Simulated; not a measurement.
Reactions of `[OH][GeH2][SiH2][SiH3]`.

Calculated with an electronic-structure code (gas phase, PBE0-D4/def2-TZVP geometries, no zero-point term in ΔE). CCSD(T)/CBS adds triple-zeta CCSD(T) − MP2 to the extrapolated MP2 energy (def2 sets, frozen cores). This one scheme is used for every species, atoms too. DFT in def2-TZVPP. Open shells (•) are unrestricted, without spin–orbit coupling. Spin–orbit coupling would lower the free atoms: a little for O, Si; clearly for Ge. For Ge outer-core shells are correlated without core-valence functions, so the limit isn't a true one: a few kJ/mol of doubt a bond, and 10 to 20 or more in all where bonds break to atoms. Scalar relativity is left out up to krypton. Each species was taken in one conformer, which may not be the lowest.

```
                                                                              reaction  ωB97X-V (eV)  PBE0-D4 (eV)  MP2/CBS(def2) (eV)
`[OH][GeH2][SiH2][SiH3]` + `N[SiH](O)Cl` → `[OH][GeH2][NH][SiH](O)Cl` + `[SiH3][SiH3]`         -0.23         -0.10               -0.25
                                    `[OH][GeH2][SiH2][SiH3]` → `[SiH3][O][GeH2][SiH3]`         -0.97         -0.78               -1.05
                                    `[OH][GeH2][SiH2][SiH3]` → Ge• + 8 H• + O• + 2 Si•         36.97         36.07               36.58
                       `[OH][GeH2][SiH2][SiH3]` + H₂S → `[SiH3][SiH2]S` + `[OH][GeH3]`         -0.37         -0.31               -0.42
   `[OH][GeH2][SiH2][SiH3]` + `O[SiH](O)O` → `[OH][GeH2][O][SiH](O)O` + `[SiH3][SiH3]`         -0.56         -0.38               -0.53
                           `[OH][GeH2][SiH2][SiH3]` + H₂S → `[OH][GeH2][SiH2]S` + SiH₄         -0.54         -0.47               -0.64
 `[OH][GeH2][SiH2][SiH3]` + `CO[SiH](O)Cl` → `CO[SiH2][SiH3]` + `[OH][GeH2][SiH](O)Cl`          0.45          0.48                0.48
                           `[OH][GeH2][SiH2][SiH3]` + CH₄ → `C[SiH2][GeH2][OH]` + SiH₄          0.15          0.25                0.12
      `[OH][GeH2][SiH2][SiH3]` + `[SH][GeH3]` → `[SiH3][SiH2][S][GeH3]` + `[OH][GeH3]`         -0.44         -0.41               -0.55
                    `[OH][GeH2][SiH2][SiH3]` + H₂S → `[OH][GeH2][SH]` + `[SiH3][SiH3]`         -0.43         -0.37               -0.46
```

Problem. Give the CCSD(T)/CBS values in the same order. (An estimate is asked.)

Solution. The calculation gave: -0.22, -0.98, 36.82, -0.35, -0.51, -0.54, 0.48, 0.16, -0.46, -0.40 eV.

Largest T1 diagnostic: 0.013, for `[OH][GeH2][SiH2][SiH3]`.

Wall-clock times of runs on species here (3 to 12 atoms): PBE0-D4/def2-TZVPP single point (20 runs), 0.25 to 11 s each on 2 to 4 threads, plus one NVIDIA H100 GPU for 2 of the runs; wB97X-V/def2-TZVPP single point (20 runs), 0.45 to 20 s each on 2 to 4 threads, plus one NVIDIA H100 GPU for 2 of the runs; PBE0-D4/def2-TZVP relaxation (20 runs), 0.6 s to 4 min each on 2 to 4 threads, plus one NVIDIA H100 GPU for 3 of the runs; CCSD(T)/def2-TZVPP single point (20 runs), 0.3 s to 5.1 min each on 2 to 4 threads, plus one NVIDIA H100 GPU for 3 of the runs; PBE0-D4/def2-TZVP vibrational analysis (14 runs), 1.7 s to 5.6 min each on 2 to 4 threads. They ran on various AMD EPYC, Arm Neoverse and Intel Xeon processors (where recorded). Some hosts and some GPUs were shared with other jobs. The program was a development build.
